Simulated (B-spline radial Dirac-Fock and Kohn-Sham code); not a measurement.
## The Fr atom: differential elastic cross section for positrons at 39.2 keV

Method: relativistic (Dirac) partial waves in the static field of the Dirac-Fock atom, without polarisation or absorption potentials. Computed with a radial atomic solver.

The run's input, task.json:

```json
{"items": [{
  "Z": 87,
  "q": 0,
  "cfg": [[1, 0, 2], [2, 0, 2], [2, 1, 6], [3, 0, 2], [3, 1, 6], [3, 2, 10], [4, 0, 2], [4, 1, 6], [4, 2, 10], [4, 3, 14], [5, 0, 2], [5, 1, 6], [5, 2, 10], [6, 0, 2], [6, 1, 6], [7, 0, 1]],
  "A": 223,
  "rrms": 5.6951,
  "do": "elastic",
  "energies": [[39200.0, 1]],
  "theta": [5, 10, 15, 20, 25, 30, 35, 40, 45, 50, 55, 60, 65, 70, 75, 80, 85, 90, 95, 100, 105, 110, 115, 120, 125, 130, 135, 140, 145, 150, 155, 160, 165, 170, 175]
}]}
```

Run with: `python xray2_run.py task.json out`

| θ (°) | dσ/dΩ (a₀²/sr) | Sherman function |
| --- | --- | --- |
| 5 | 7.54 | 0.000 |
| 10 | 0.889 | 0.001 |
| 15 | 0.242 | 0.001 |
| 20 | 0.0957 | 0.001 |
| 25 | 0.0450 | 0.002 |
| 30 | 0.0238 | 0.002 |
| 35 | 0.0139 | 0.003 |
| 40 | 0.00875 | 0.003 |
| 45 | 0.00583 | 0.004 |
| 50 | 0.00406 | 0.004 |
| 55 | 0.00293 | 0.005 |
| 60 | 0.00218 | 0.005 |
| 65 | 0.00167 | 0.006 |
| 70 | 0.00131 | 0.006 |
| 75 | 0.00104 | 0.006 |
| 80 | 0.000846 | 0.006 |
| 85 | 0.000699 | 0.006 |
| 90 | 0.000586 | 0.006 |
| 95 | 0.000499 | 0.006 |
| 100 | 0.000430 | 0.006 |
| 105 | 0.000375 | 0.006 |
| 110 | 0.000331 | 0.006 |
| 115 | 0.000296 | 0.006 |
| 120 | 0.000267 | 0.006 |
| 125 | 0.000243 | 0.005 |
| 130 | 0.000223 | 0.005 |
| 135 | 0.000207 | 0.004 |
| 140 | 0.000194 | 0.004 |
| 145 | 0.000183 | 0.004 |
| 150 | 0.000174 | 0.003 |
| 155 | 0.000167 | 0.003 |
| 160 | 0.000161 | 0.002 |
| 165 | 0.000157 | 0.002 |
| 170 | 0.000154 | 0.001 |
| 175 | 0.000152 | 0.001 |

The total elastic cross section is 1.75 a₀², the first transport cross section 0.0157 a₀² and the second, weighted with (3/2) sin²θ, 0.0366 a₀². The mean deflection is ⟨1 − cos θ⟩ = 0.00898, and 0.11 % of the collisions scatter beyond 90°.

Phase shifts modulo π (rad) for κ = −1 to −5: -1.081, -0.144, 0.442, 0.848, 1.151.
